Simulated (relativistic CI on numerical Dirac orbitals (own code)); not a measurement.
# Radial parameters of Rg⁸⁸⁺

Method of calculation: Dirac-Coulomb-Breit CI, KLI orbitals optimised for each configuration, model QED, unscaled Slater integrals (own radial code, finite nucleus).

Slater integrals F^k, G^k are unscaled and averaged over j, outside the closed core [Ne]; ζ comes from projecting the Hamiltonian with its Breit term on Σ l·s of the shell.

- 3s²3p⁶3d⁵: F^2(3d,3d) = 988450, F^4(3d,3d) = 638160, ζ(3d) = 1.5442e+06 cm⁻¹; <r>(3d) = 0.1031, <r^2>(3d) = 0.01231 (bohr units).
- 3s²3p⁵3d⁶: ζ(3p) = 1.4428e+07, F^2(3d,3d) = 987890, F^4(3d,3d) = 637780, F^2(3p,3d) = 868150, G^1(3p,3d) = 929260, G^3(3p,3d) = 614740, ζ(3d) = 1.5379e+06 cm⁻¹; <r>(3p) = 0.1107, <r^2>(3p) = 0.01444, <r>(3d) = 0.1031, <r^2>(3d) = 0.01232 (bohr units).
- 3s²3p⁴3d⁷: F^2(3p,3p) = 844650, ζ(3p) = 1.4431e+07, F^2(3d,3d) = 987300, F^4(3d,3d) = 637370, F^2(3p,3d) = 867910, G^1(3p,3d) = 929360, G^3(3p,3d) = 614700, ζ(3d) = 1.5317e+06 cm⁻¹; <r>(3p) = 0.1107, <r^2>(3p) = 0.01445, <r>(3d) = 0.1032, <r^2>(3d) = 0.01234 (bohr units).

Task: Give the Racah parameters of the d shell in 3s²3p⁶3d⁵.

Result: B = F²/49 − 5F⁴/441 = 12937 cm⁻¹ and C = 35F⁴/441 = 50648 cm⁻¹.

Averages of the first 10 configurations, taken without configuration mixing, which lowers the lowest level and can move excited configurations by several eV; other configurations of the list can lie among them:

| Configuration | Parity | States | Average energy above the lowest level (eV) |
| --- | --- | --- | --- |
| 3s²3p⁶3d⁵ | even | 252 | 966.1 |
| 3s²3p⁵3d⁶ | odd | 1260 | 2716.4 |
| 3s²3p⁴3d⁷ | even | 1800 | 4480.9 |
| 3s3p⁶3d⁶ | even | 420 | 4950.1 |
| 3p⁶3d⁷ | even | 120 | 8953.9 |
| 3s3p⁵3d⁷ | odd | 1440 | 6697.5 |
| 3s²3p⁶3d⁴4s | even | 420 | 5450.1 |
| 3s²3p⁶3d⁴4p | odd | 1260 | 6308.5 |
| 3s²3p⁴3d⁶4s | even | 6300 | 8937.1 |
| 3s²3p⁵3d⁵4s | odd | 3024 | 7186.4 |

Run time: the calculation behind this needed 3 s on one thread (processor not recorded).
